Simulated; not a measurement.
Exchange energies: the exact (Fock) value of the Kohn-Sham orbitals and density-functional approximations, as 100 (|E| - |E exact|)/|E exact|, negative where the magnitude is too small. Species: Ga2+ [Ar] 3d10 4s1; Ga+ [Ar] 3d10 4s2; Po4+ [Hg]. Method: non-relativistic Kohn-Sham, PBE, spin-polarised, spherical densities, point nucleus; computed with a radial shooting solver on a logarithmic mesh with Libxc functionals. Every spin shell is full or empty, so the densities are truly spherical. Functionals are evaluated on that one density, not self-consistently.

functional,Ga2+,Ga+,Po4+
exact (hartree),-72.9905,-73.1740,-372.051
LDA,-5.71,-5.64,-3.75
B88,+0.28,+0.35,+0.04
PBEsol,-2.46,-2.40,-1.78
revPBE,+0.01,+0.07,-0.28
RPBE,+0.09,+0.15,-0.24
PW91,+0.23,+0.30,+0.02
PW86,+0.34,+0.42,-0.43
WC,-0.84,-0.77,-0.63
B86b,+0.30,+0.37,-0.02
EV93,+0.39,+0.44,-0.53
revTPSS,-0.56,-0.51,-0.92
SCAN,+0.38,+0.43,+0.03
r2SCAN,+0.13,+0.17,-0.20
TASK,-2.44,-2.44,-1.79
MVS,+0.15,+0.18,+0.06

Timing: 3 timed runs behind this took 0.19 to 0.32 s of wall time each, on one thread (processor not recorded).
